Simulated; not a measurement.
Values are calculated unless marked as measured or tabulated.
Species: Ce IV. Configuration: [Xe] 4f1 (the NIST ground configuration).

Code: a radial shooting solver on a logarithmic mesh with Libxc functionals. Model: scalar-relativistic Kohn-Sham, exchange-only PBE, spin-polarised, spherical densities, point nucleus; open shells are filled with parallel spins first (spin-orbit coupling, left out, can overturn this in heavy ions).

Energy parts (Ry):
part                   energy
total             -17712.1248
kinetic            18780.2422
electron-nucleus  -42822.2205
Hartree             6740.8246
exchange            -410.9711

Orbitals (lengths in bohr, moments of r in powers of bohr; r(90%) holds 90 % of the orbital's charge):
| orbital | occ. | eigenvalue (Ry) | r(90%) |
|---|---|---|---|
| 1s up | 1 | -2961.626 | 0.0443 |
| 1s down | 1 | -2961.626 | 0.0443 |
| 2s up | 1 | -475.5740 | 0.163 |
| 2s down | 1 | -475.5740 | 0.163 |
| 2p up | 3 | -426.0891 | 0.150 |
| 2p down | 3 | -426.0891 | 0.150 |
| 3s up | 1 | -103.6767 | 0.409 |
| 3s down | 1 | -103.6570 | 0.409 |
| 3p up | 3 | -87.94276 | 0.414 |
| 3p down | 3 | -87.92311 | 0.414 |
| 3d up | 5 | -65.59653 | 0.397 |
| 3d down | 5 | -65.58125 | 0.396 |
| 4s up | 1 | -22.29183 | 0.915 |
| 4s down | 1 | -22.23180 | 0.915 |
| 4p up | 3 | -17.15682 | 0.981 |
| 4p down | 3 | -17.09585 | 0.981 |
| 4d up | 5 | -9.76895 | 1.12 |
| 4d down | 5 | -9.70684 | 1.12 |
| 4f up | 1 | -2.03125 | 1.81 |
| 4f down | 0 | -1.97489 | 1.84 |
| 5s up | 1 | -4.60315 | 2.15 |
| 5s down | 1 | -4.56152 | 2.16 |
| 5p up | 3 | -3.29774 | 2.49 |
| 5p down | 3 | -3.26550 | 2.50 |
| 5d up | 0 | -1.68020 | 3.56 |
| 5d down | 0 | -1.66401 | 3.58 |
| 6s up | 0 | -1.50520 | 4.79 |
| 6s down | 0 | -1.49643 | 4.80 |

The highest occupied level is 4f up at -27.637 eV. For comparison, the ionisation energy in NIST's Atomic Spectra Database is 36.91 eV (semi-empirical). In exact Kohn-Sham theory the highest level is minus the ionisation energy, but local and semilocal functionals leave it too shallow, through self-interaction and a potential that decays too fast; potentials with the right tail come closer. Spin moment in Bohr magnetons: 1. The density falls to 0.001 e/bohr^3 at r = 3.49 bohr.

The calculation behind this took 0.29 s of wall time on one thread (processor not recorded).
